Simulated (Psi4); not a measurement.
The aim was a calculation of C₆H₁₃N₂, charge -1, singlet, geometry from GFN2-xTB (a state made from the parent by changing its charge) (a gas-phase anion, which may not be bound at this level) with B3LYP/STO-3G (Psi4).

Here is a job for Psi4.
```
memory 2 GB

molecule mol {
-1 1
C     2.74901732    0.20059176    0.47162256
C     1.37774268    0.30187835   -0.19698174
N     1.43394256    0.84588122   -1.38567019
N     0.42742750   -0.18797426    0.57377218
C    -0.95517514   -0.23427438    0.19940476
C    -1.23936253   -1.11618671   -1.04288859
C    -1.68995621   -0.88282262    1.39404339
C    -1.59192643    1.16107376   -0.02318718
H     3.24721346    1.16939265    0.45257520
H     2.84279754    0.09385342    0.39052932
H     2.62929872   -0.13432790    1.49938523
H     0.51490875    0.90487194   -1.83189238
H    -0.74286950   -0.70879924   -1.91961954
H    -0.84751480   -2.11733855   -0.87003258
H    -2.31175744   -1.18233958   -1.24188820
H    -1.52967732   -0.28320210    2.28691874
H    -2.76178115   -0.96483134    1.20403838
H    -1.28175581   -1.87421361    1.57561228
H    -1.11246292    1.66920956   -0.85564952
H    -2.66195125    1.07727425   -0.22825414
H    -1.44749812    1.76839117    0.86901238
}

set {
  basis sto-3g
  reference rks
}

energy('b3lyp')
print_variables()
```

It wrote (shortened):

```
   => Loading Basis Set <=

    Name: STO-3G
    Role: ORBITAL
    Keyword: BASIS

         ---------------------------------------------------------
                                   SCF
               by Justin Turney, Rob Parrish, Andy Simmonett
                          and Daniel G. A. Smith
                              RKS Reference
         ---------------------------------------------------------

  ==> Geometry <==

    Molecular point group: c1
    Full point group: C1

    Geometry (in Angstrom), charge = -1, multiplicity = 1:

       Center              X                  Y                   Z               Mass
    ------------   -----------------  -----------------  -----------------  -----------------
         C            2.710441927620     0.184772986720     0.475192261120    12.000000000000
         C            1.339167287620     0.286059576720    -0.193412038880    12.000000000000
         N            1.395367167620     0.830062446720    -1.382100488880    14.003074004430
         N            0.388852107620    -0.203793033280     0.577341881120    14.003074004430
         C           -0.993750532380    -0.250093153280     0.202974461120    12.000000000000
         C           -1.277937922380    -1.132005483280    -1.039318888880    12.000000000000
         C           -1.728531602380    -0.898641393280     1.397613091120    12.000000000000
         C           -1.630501822380     1.145254986720    -0.019617478880    12.000000000000
         H            3.208638067620     1.153573876720     0.456144901120     1.007825032230
         H            2.804222147620     0.078034646720     0.394099021120     1.007825032230
         H            2.590723327620    -0.150146673280     1.502954931120     1.007825032230
         H            0.476333357620     0.889053166720    -1.828322678880     1.007825032230
         H           -0.781444892380    -0.724618013280    -1.916049838880     1.007825032230
         H           -0.886090192380    -2.133157323280    -0.866462878880     1.007825032230
         H           -2.350332832380    -1.198158353280    -1.238318498880     1.007825032230
         H           -1.568252712380    -0.299020873280     2.290488441120     1.007825032230
         H           -2.800356542380    -0.980650113280     1.207608081120     1.007825032230
         H           -1.320331202380    -1.890032383280     1.579181981120     1.007825032230
[...]
   @DF-RKS iter   4:  -331.48035892962190   -6.38365e-03   1.08819e-03 ADIIS/DIIS
   @DF-RKS iter   5:  -331.48244925976002   -2.09033e-03   1.84630e-04 ADIIS/DIIS
   @DF-RKS iter   6:  -331.48250758899991   -5.83292e-05   3.26578e-05 DIIS
   @DF-RKS iter   7:  -331.48250945041809   -1.86142e-06   6.56590e-06 DIIS
   @DF-RKS iter   8:  -331.48250951906789   -6.86498e-08   1.64714e-06 DIIS
   @DF-RKS iter   9:  -331.48250952408586   -5.01797e-09   1.54277e-07 DIIS
  Energy and wave function converged.

  ==> Post-Iterations <==

   Electrons on quadrature grid:
      Ntotal   =   64.0001084352 ; deviation = 1.084e-04

    Orbital Energies [Eh]
    ---------------------

    Doubly Occupied:

[...]
    Virtual:

[...]
    Final Occupation by Irrep:
              A
    DOCC [    32 ]
    NA   [    32 ]
    NB   [    32 ]

  @DF-RKS Final Energy:  -331.48250952408586

   => Energetics <=

    Nuclear Repulsion Energy =            411.3010737215167296
    One-Electron Energy =               -1267.9106500510781643
    Two-Electron Energy =                 567.2774402748135572
    DFT Exchange-Correlation Energy =     -42.1503734693379855
    Empirical Dispersion Energy =           0.0000000000000000
    VV10 Nonlocal Energy =                  0.0000000000000000
    Total Energy =                       -331.4825095240857991

Computation Completed

Properties will be evaluated at   0.000000,   0.000000,   0.000000 [a0]

Properties computed using the SCF density matrix

 Multipole Moments:

 ------------------------------------------------------------------------------------
     Multipole            Electronic (a.u.)      Nuclear  (a.u.)        Total (a.u.)
 ------------------------------------------------------------------------------------

 L = 1.  Multiply by 2.5417464519 to convert [e a0] to [Debye]
 Dipole X            :          3.5005229           -5.5967471           -2.0962241
 Dipole Y            :          0.6475330           -0.7402669           -0.0927339
 Dipole Z            :         -0.6750785            1.2933654            0.6182869
 Magnitude           :                                                    2.1874720

 ------------------------------------------------------------------------------------

  Variable Map:
  ----------------------------------------------------------------------------
[...]
  Array Variable Map:
  ----------------------------------------------------------------------------
[...]
[...]
```

Task: Why isn't this the intended calculation, and what should change?

Result: Atom 10 was placed far too close to atom 1. The run ends without an error, but with the wrong result: -331.48251 Eh against -341.53264 Eh for the correct input (10.05 Eh). Signs: nuclear repulsion 411.30 Eh in place of 393.09 Eh. Mend: move it back to a bonding distance.
```diff
 -1 1
-C     2.74901732    0.20059176    0.47162256
-C     1.37774268    0.30187835   -0.19698174
-N     1.43394256    0.84588122   -1.38567019
-N     0.42742750   -0.18797426    0.57377218
-C    -0.95517514   -0.23427438    0.19940476
-C    -1.23936253   -1.11618671   -1.04288859
-C    -1.68995621   -0.88282262    1.39404339
-C    -1.59192643    1.16107376   -0.02318718
-H     3.24721346    1.16939265    0.45257520
-H     2.84279754    0.09385342    0.39052932
-H     2.62929872   -0.13432790    1.49938523
-H     0.51490875    0.90487194   -1.83189238
-H    -0.74286950   -0.70879924   -1.91961954
-H    -0.84751480   -2.11733855   -0.87003258
-H    -2.31175744   -1.18233958   -1.24188820
-H    -1.52967732   -0.28320210    2.28691874
-H    -2.76178115   -0.96483134    1.20403838
-H    -1.28175581   -1.87421361    1.57561228
-H    -1.11246292    1.66920956   -0.85564952
-H    -2.66195125    1.07727425   -0.22825414
-H    -1.44749812    1.76839117    0.86901238
+C     2.749017    0.200592    0.471623
+C     1.377743    0.301878   -0.196982
+N     1.433943    0.845881   -1.385670
+N     0.427428   -0.187974    0.573772
+C    -0.955175   -0.234274    0.199405
+C    -1.239363   -1.116187   -1.042889
+C    -1.689956   -0.882823    1.394043
+C    -1.591926    1.161074   -0.023187
+H     3.247213    1.169393    0.452575
+H     3.374219   -0.510997   -0.068999
+H     2.629299   -0.134328    1.499385
+H     0.514909    0.904872   -1.831892
+H    -0.742869   -0.708799   -1.919620
+H    -0.847515   -2.117339   -0.870033
+H    -2.311757   -1.182340   -1.241888
+H    -1.529677   -0.283202    2.286919
+H    -2.761781   -0.964831    1.204038
+H    -1.281756   -1.874214    1.575612
+H    -1.112463    1.669210   -0.855650
+H    -2.661951    1.077274   -0.228254
+H    -1.447498    1.768391    0.869012
 }
```
